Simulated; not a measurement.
The numbers below are computed, except where a source is named.
Mo3+, configuration [Kr] 4d3 (the NIST ground configuration).

Level of theory: Dirac Kohn-Sham, BLYP, spin-unpolarised, spherical densities, finite nucleus; open shells fill j = l - 1/2 first; Fermi nuclear charge, rms radius 4.4091 fm (a radial shooting solver on a logarithmic mesh with Libxc functionals).

Energy parts (eV):
part                       energy
total                 -110148.890
kinetic                114222.310
electron-nucleus      -264861.525
Hartree                 43845.235
exchange-correlation    -3354.910

Orbitals (lengths in bohr, moments of r in powers of bohr; r(90%) holds 90 % of the orbital's charge):
| orbital | occ. | eigenvalue (eV) | <r> | <r^2> | r(90%) | <r^4> | small-component weight |
|---|---|---|---|---|---|---|---|
| 1s1/2 | 2 | -19848.84 | 0.03516 | 0.001669 | 0.0630 | 7.207e-06 | 2.35e-02 |
| 2s1/2 | 2 | -2830.945 | 0.1534 | 0.02779 | 0.237 | 0.001333 | 4.81e-03 |
| 2p1/2 | 2 | -2607.289 | 0.1307 | 0.02098 | 0.214 | 0.0008856 | 4.82e-03 |
| 2p3/2 | 4 | -2500.667 | 0.1353 | 0.02235 | 0.220 | 0.0009916 | 4.66e-03 |
| 3s1/2 | 2 | -508.5811 | 0.4288 | 0.2108 | 0.634 | 0.06889 | 1.28e-03 |
| 3p1/2 | 2 | -423.4934 | 0.4234 | 0.2089 | 0.641 | 0.07136 | 1.23e-03 |
| 3p3/2 | 4 | -405.9329 | 0.4339 | 0.2192 | 0.656 | 0.07843 | 1.19e-03 |
| 3d3/2 | 4 | -255.4312 | 0.4132 | 0.2054 | 0.661 | 0.08194 | 1.07e-03 |
| 3d5/2 | 6 | -252.1050 | 0.4167 | 0.2088 | 0.666 | 0.08449 | 1.06e-03 |
| 4s1/2 | 2 | -96.0207 | 1.096 | 1.360 | 1.59 | 2.778 | 2.96e-04 |
| 4p1/2 | 2 | -71.5173 | 1.193 | 1.625 | 1.76 | 4.128 | 2.51e-04 |
| 4p3/2 | 4 | -68.9150 | 1.221 | 1.703 | 1.80 | 4.532 | 2.41e-04 |
| 4d3/2 | 3 | -32.9031 | 1.612 | 3.058 | 2.50 | 16.42 | 1.42e-04 |
| 4d5/2 | 0 | -32.6178 | 1.625 | 3.104 | 2.52 | 16.91 | 1.41e-04 |

The highest occupied level is 4d3/2 at -32.903 eV. The density falls to 0.001 e/bohr^3 at r = 3.31 bohr. Summed over all electrons, <r^2> = 25.94 bohr^2, which gives a Langevin (diamagnetic) susceptibility term of -20.5 x 10^-6 cm^3/mol. The electron density at the nucleus is 9.089e+04 e/bohr^3.

The run behind this took 0.1 s of wall time on one thread (processor not recorded).
